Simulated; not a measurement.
The numbers below are computed, except where a source is named.
Ionisation of Rf, [Rn] 5f14 6d2 7s2, to Rf+, [Rn] 5f14 6d1 7s2, under several functionals. Scalar-relativistic Kohn-Sham, spin-polarised, spherical densities, finite nucleus; open shells are filled with parallel spins first (spin-orbit coupling, left out, can overturn this in heavy ions); a radial shooting solver on a logarithmic mesh with Libxc functionals. Known Delta-SCF values: BLYP 5.758 eV; revPBE 5.889 eV; AM05 5.953 eV. What does SOGGA give, and what is its highest occupied eigenvalue?

Answer. 5.897 eV by Delta-SCF; the 6d eigenvalue is -2.461 eV. NIST: 6.02 eV (theoretical).

Time and hardware: 14 timed runs behind this needed 0.25 to 0.3 s of wall time each (median 0.29 s), on one thread (processor not recorded).
